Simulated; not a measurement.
Species: Db8+. Configuration: [Rn] 5f11 (the NIST ground configuration). Calculated with a radial shooting solver on a logarithmic mesh with Libxc functionals: scalar-relativistic Kohn-Sham, LDA (Slater exchange, Perdew-Wang correlation), spin-polarised, spherical densities, finite nucleus; open shells are filled with parallel spins first (spin-orbit coupling, left out, can overturn this in heavy ions); Fermi nuclear charge, rms radius 5.96 fm (estimated from 0.836 A^(1/3) + 0.57 fm).

Normalised radial functions P(r) = r R(r), r in bohr:

```
   r/bohr * 5d down, o 6s down (the largest magnitude, 1.45, reaches the edge; | marks zero, & curves that meet)
0.0009808                             * o
 0.001124                             * o
 0.001298                             * o
 0.001499                             *  o
 0.001731                             *  o
 0.001999                             *  o
 0.002309                             *  o
 0.002666                             *  o
 0.003079                             *  o
 0.003556                             *  o
 0.004107                             *  o
 0.004705                             *  o
 0.005434                             *  o
 0.006275                             *  o
 0.007247                             * o
  0.00837                             * o
 0.009666                             *o
  0.01116                             o*
  0.01289                            o|*
  0.01489                           o |*
   0.0172                          o  |*
  0.01986                          o  | *
  0.02275                         o   |  *
  0.02628                        o    |  *
  0.03035                        o    |   *
  0.03505                         o   |     *
  0.04047                          o  |      *
  0.04674                            o|        *
  0.05398                             |o        *
  0.06234                             |  o       *
    0.072                             |    o     *
  0.08315                             |      o   *
  0.09526                             |     o  *
     0.11                             |   o *
   0.1271                             |&
   0.1467                        * o  |
   0.1695                   *  o      |
   0.1957               *    o        |
    0.226             *       o       |
    0.261               *         o   |
   0.3015                     *       |  o
   0.3482                             *        o
   0.4021                             |         *  o
   0.4606                             |           o      *
    0.532                             |      o                 *
   0.6144                           o |                          *
   0.7096                  o          |                        *
   0.8195           o                 |                    *
   0.9464       o                     |              *
    1.093       o                     |         *
    1.262           o                 |     *
    1.458                o            |  *
    1.684                     o       |*
    1.929                        o    *
    2.228                           o *
    2.572                            o*
    2.971                             &
    3.431                             &
    3.963                             &
```

5d down: eigenvalue -302.27 eV, 2 radial nodes at r = 0.131, 0.346 bohr, <r> = 0.667 bohr, 90 % of the charge inside 0.963 bohr. 6s down: eigenvalue -196.09 eV, 5 radial nodes at r = 0.0118, 0.0506, 0.131, 0.285, 0.598 bohr, <r> = 1.06 bohr, 90 % of the charge inside 1.49 bohr.

The calculation behind this needed 0.33 s on one thread (processor not recorded).
